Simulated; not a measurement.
Input:

Input:
```yaml
crystal:
  periodic: [false, false, false]
  atoms:
    - {symbol: Cl, position_ang: [-1.40124483, -0.67676512, 0.02810269]}
    - {symbol: C, position_ang: [0.02488551, 0.10638798, -0.01764552]}
    - {symbol: Cl, position_ang: [1.47416028, -0.63380763, 0.00304161]}
    - {symbol: H, position_ang: [0.00806368, 1.20475363, -0.06576227]}
basis:
  gaussian:
    orbitals: def2-TZVP
hamiltonian:
  xc: b3lyp
  dispersion: d3bj
total_charge: 1
relax: {f_tol: 0.002, max_steps: 150}
```

### Question
Which total energy does the run end on?

### Answer
-958.81864 Eh (B3LYP-D3(BJ)/def2-TZVP). The basis has 111 functions.
